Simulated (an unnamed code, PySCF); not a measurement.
Pulling on the Pb1–H2 bond in ClHPb (SMILES [Cl][PbH]) (multiplicity 1 held, fragments rigid). Energies count from the point at 1.863 Å.
Geometry at that point (charge 0, multiplicity 1):
```xyz
3

Pb    -0.218    -0.213     0.294
H     -1.378    -0.887    -0.999
Cl     1.133     1.077    -1.357
```

| level | energy at R = 5.961 Å (kcal/mol) | cost |
|---|---|---|
| U-HF/LANL2DZ | 38.81 | - |
| R-HF/def2-TZVPP | 128.03 | - |
| U-HF/def2-TZVPP | 38.73 | - |
| R-PBE/def2-TZVPP | 81.59 | ×1 |
| U-PBE/def2-TZVPP | 59.39 | - |
| R-r2SCAN/def2-TZVPP | 89.15 | ×2 |
| U-r2SCAN/def2-TZVPP | 59.29 | - |
| R-B3LYP/def2-TZVPP | 90.51 | ×1 |
| U-B3LYP/def2-TZVPP | 60.62 | - |
| R-wB97X-V/def2-TZVPP | 122.31 | ×2 |
| U-wB97X-V/def2-TZVPP | 61.11 | - |
| R-MP2/def2-TZVPP | 83.43 | - |
| U-MP2/def2-TZVPP | 54.98 | - |
| R-SCS-MP2/def2-TZVPP | 75.07 | - |
| U-SCS-MP2/def2-TZVPP | 57.71 | - |
| R-CCSD/def2-TZVPP | 66.60 | - |
| U-CCSD/def2-TZVPP | 58.59 | - |
| R-CCSD(T)/def2-TZVPP | 42.82 | ×4 |
| U-CCSD(T)/def2-TZVPP | 58.90 | - |
| CASSCF(2,2)/def2-TZVPP | 51.62 | - |
| SC-NEVPT2 on CASSCF(2,2)/def2-TZVPP | 56.03 | - |
| FIC-NEVPT4(SD) on CASSCF(2,2)/def2-TZVPP | 58.70 | - |
| FIC-MRCISD on CASSCF(2,2)/def2-TZVPP | 58.26 | - |
| FIC-MRCISD+Q on CASSCF(2,2)/def2-TZVPP | 59.31 | - |

The rows run from 38.73 (U-HF/def2-TZVPP) to 128.03 kcal/mol (R-HF/def2-TZVPP). In def2-TZVPP the value moves R-HF 128.03, R-MP2 83.43, R-CCSD 66.60, R-CCSD(T) 42.82, a shift of -85.21 from R-HF to R-CCSD(T). At this distance coupled cluster on a closed-shell reference breaks down: R-CCSD ends too high and R-CCSD(T) falls far too low (U-CCSD(T) gives 58.90, FIC-MRCISD+Q 59.31), which is a failure of the method and not the bond's true energy. The 4 U-functionals in def2-TZVPP without D3 or D4 span 1.81, from U-r2SCAN to U-wB97X-V.

Restricted levels (R-, RO-) in cc, def2 and unpolarised 6-31G sets keep to the state of the molecule at rest. U- levels take the lowest unrestricted solution at each point, which mixes spins at long bonds. Active spaces are followed from a long bond inwards. Levels need not reach the same state.

Frozen-core correlation. Filled d and f shells under p-block atoms count as core. Rows in LANL2DZ carry no dispersion term and start afresh at each structure. LANL2DZ brings its own core potentials from Na on.

Doubts at one or more of the structures used: a spin-contaminated determinant (U-HF/LANL2DZ, U-HF/def2-TZVPP, U-PBE/def2-TZVPP, U-r2SCAN/def2-TZVPP, U-B3LYP/def2-TZVPP, U-wB97X-V/def2-TZVPP, U-MP2/def2-TZVPP, U-SCS-MP2/def2-TZVPP, U-CCSD/def2-TZVPP, U-CCSD(T)/def2-TZVPP); a restricted determinant that unrestricted orbitals would lower (R-HF/def2-TZVPP, R-PBE/def2-TZVPP, R-r2SCAN/def2-TZVPP, R-B3LYP/def2-TZVPP, R-wB97X-V/def2-TZVPP, R-MP2/def2-TZVPP, R-SCS-MP2/def2-TZVPP, R-CCSD/def2-TZVPP, R-CCSD(T)/def2-TZVPP); other coupled-cluster roots lie near (R-CCSD/def2-TZVPP, R-CCSD(T)/def2-TZVPP); T1 above 0.05 (R-CCSD/def2-TZVPP, R-CCSD(T)/def2-TZVPP).

Codes used: the unnamed code with Gaussian orbitals; PySCF for LANL2DZ rows. Each number belongs to the level named beside it. In def2 rows elements past Kr take small-core potentials, without spin–orbit coupling.

Costs are rough ratios of core time to R-PBE/def2-TZVPP (about 4 s over the structures, on one shared machine); a dash marks a level with no comparable run of its own.
